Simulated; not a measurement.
Np65+, configuration [Ar] 3d10.

Method: scalar-relativistic Kohn-Sham, LDA (Slater exchange, VWN5 correlation), spin-polarised, spherical densities, finite nucleus; Fermi nuclear charge, rms radius 5.7436 fm; computed with a radial shooting solver on a logarithmic mesh with Libxc functionals.

Energy parts (eV):
| part | energy |
|---|---|
| total | -678520.64 |
| kinetic | 815721.41 |
| electron-nucleus | -1585982.34 |
| Hartree | 100036.44 |
| exchange-correlation | -8296.15 |

Orbitals (lengths in bohr, moments of r in powers of bohr):
orbital  occ.  eigenvalue (eV)       <r^4>
1s          2        -123160.8   1.852e-07
2s          2        -26462.71  0.00002495
2p          6        -22643.13  0.00002278
3s          2        -9555.097   0.0008081
3p          6        -8481.871   0.0009351
3d         10        -7611.453   0.0006876

The highest occupied level is 3d at -7611.5 eV. Summed over all electrons, <r^2> = 0.4246 bohr^2, which gives a Langevin (diamagnetic) susceptibility term of -0.336 x 10^-6 cm^3/mol.

The run behind this took 0.14 s of wall time on one thread (processor not recorded).
